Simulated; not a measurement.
Species: As3+. Configuration: [Ar] 3d10 4s2. All-electron calculation, Dirac Kohn-Sham, PBEsol, spin-unpolarised, spherical densities, point nucleus. Program: a radial shooting solver on a logarithmic mesh with Libxc functionals.

Unscreened Slater integrals over Kohn-Sham orbitals (eV). Large and small components are both included.

F0(4s1/2,4s1/2): 14.074
F0(4s1/2,3d5/2): 17.780
G2(4s1/2,3d5/2): 1.7604
F0(4s1/2,3d3/2): 17.794
G2(4s1/2,3d3/2): 1.7385
F0(4s1/2,3p3/2): 17.943
G1(4s1/2,3p3/2): 1.2508
F0(3d5/2,3d5/2): 37.207
F2(3d5/2,3d5/2): 17.530
F4(3d5/2,3d5/2): 10.969
F0(3d5/2,3d3/2): 37.330
F2(3d5/2,3d3/2): 17.585
G2(3d5/2,3d3/2): 17.556
G4(3d5/2,3d3/2): 10.986
F0(3d5/2,3p3/2): 38.218
F2(3d5/2,3p3/2): 18.210
G1(3d5/2,3p3/2): 22.200
G3(3d5/2,3p3/2): 13.645
F0(3d3/2,3d3/2): 37.455
F2(3d3/2,3d3/2): 17.641
F0(3d3/2,3p3/2): 38.344
F2(3d3/2,3p3/2): 18.257
G1(3d3/2,3p3/2): 22.228
G3(3d3/2,3p3/2): 13.665
F0(3p3/2,3p3/2): 39.621
F2(3p3/2,3p3/2): 19.809

Time and hardware: the calculation behind this took 0.09 s of wall time on one thread (processor not recorded).
